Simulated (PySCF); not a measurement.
# Assignment exercise: C7H8O

Bonds (- single, = double, # triple, : aromatic): C1-C2, C2=C3, C3-C4, C4:C5, C5:C6, C6:O7, O7:C8, C8:C4. C1 carries H9, H10, H11; C2 carries H12; C3 carries H13; C5 carries H14; C6 carries H15; C8 carries H16. Stereochemistry as in C/C=C\c1ccoc1.

Level of theory: GFN2-xTB geometry, GIAO PBE0/pcSseg-1 shieldings, in PySCF (relativity neglected, gas phase, rapidly exchanging positions averaged, one computed conformer).

Scale: TMS for $^{13}$C (σref 186.93), $^{1}$H (σref 31.72) (reference shieldings calculated alike).

(1) Assign these signals to the numbered atoms. $^{13}$C{$^{1}$H} NMR (computed): δ 147.0, 145.1, 133.2, 130.5, 129.5, 119.7, 18.7.

(2) Assign these signals to the numbered atoms. $^{1}$H NMR (400 MHz, computed): δ 7.55 (m, 1H), 7.50 (m, 1H), 6.65 (d, 1H), 6.62 (m, 1H), 6.18 (m, 1H), 1.92 (d, 3H).

Results:

(1) 
147.0 → C6, aromatic CH next to the ring oxygen
145.1 → C8, aromatic CH next to the ring oxygen
133.2 → C2, alkene CH: the olefinic region
130.5 → C4, substituted aromatic carbon
129.5 → C3, alkene CH: the olefinic region
119.7 → C5, aromatic CH
18.7 → C1, allylic methyl carbon: saturated and bonded to C and H only

C6 and C8; C4 and C3 lie closer than the usual error of such a calculation, so a measured spectrum could show them in the other order.

(2) 
7.55 → H16, hydrogen on an aromatic CH next to the ring oxygen: it sits in the deshielding region of the aromatic ring current
7.50 → H15, hydrogen on an aromatic CH next to the ring oxygen
6.65 → H13, hydrogen on an alkene CH: a vinylic proton, deshielded by the sp2 carbon and the C=C anisotropy
6.62 → H14, hydrogen on an aromatic CH: aromatic region
6.18 → H12, hydrogen on an alkene CH: olefinic region
1.92 → H9/H10/H11, hydrogen on an allylic methyl carbon: allylic position

H16 and H15; H13 and H14 lie closer than the usual error of such a calculation, so a measured spectrum could show them in the other order.

Shifts are as computed. Against solution values, carbons near 30 ppm lie about +3 ppm off and those near 130 ppm about +5 ppm. Of 1211 compounds with measured shifts, 218 miss one by over three times the rms of a fit or turn the order of signals round; such compounds aren't used in these exercises. Multiplicities follow the n + 1 count of equivalent neighbours, as no J values were calculated; m marks all less simple cases, F and P coupling included.

Run time: the PBE0/pcSseg-1 NMR shielding run behind this (16 atoms in its input) took 35 s of wall time on one thread of Arm Neoverse N1, with a peak memory of 0.8 GiB. The host was shared, so the time is rough.
